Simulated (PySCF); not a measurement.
Family: organo-tetrel cages (RE)4S6. Isolated molecules, 0 K electronic values unless said otherwise. Each species was relaxed from one start; no search for lower structures was made at this level. In the def2 sets, heavy atoms carry core potentials.

Level of theory: PBE-D3(BJ)/def2-SVP (PySCF). 

| species | S1 oscillator strength | HOMO–LUMO gap (eV) | LUMO (eV) | dipole moment (D) |
|---|---|---|---|---|
| (CH3Si)4S6 | 0.000 | 4.38 | -1.56 | 0.00 |
| (C6H5Si)4S6 | 0.001 | 3.87 | -2.04 | 0.03 |
| (CH3Ge)4S6 | – | 3.98 | -1.82 | 0.00 |
| (CH3Sn)4S6 | 0.000 | 3.26 | -2.58 | 0.02 |
| (C6H5Sn)4S6 | 0.000 | 3.17 | -2.66 | 0.02 |
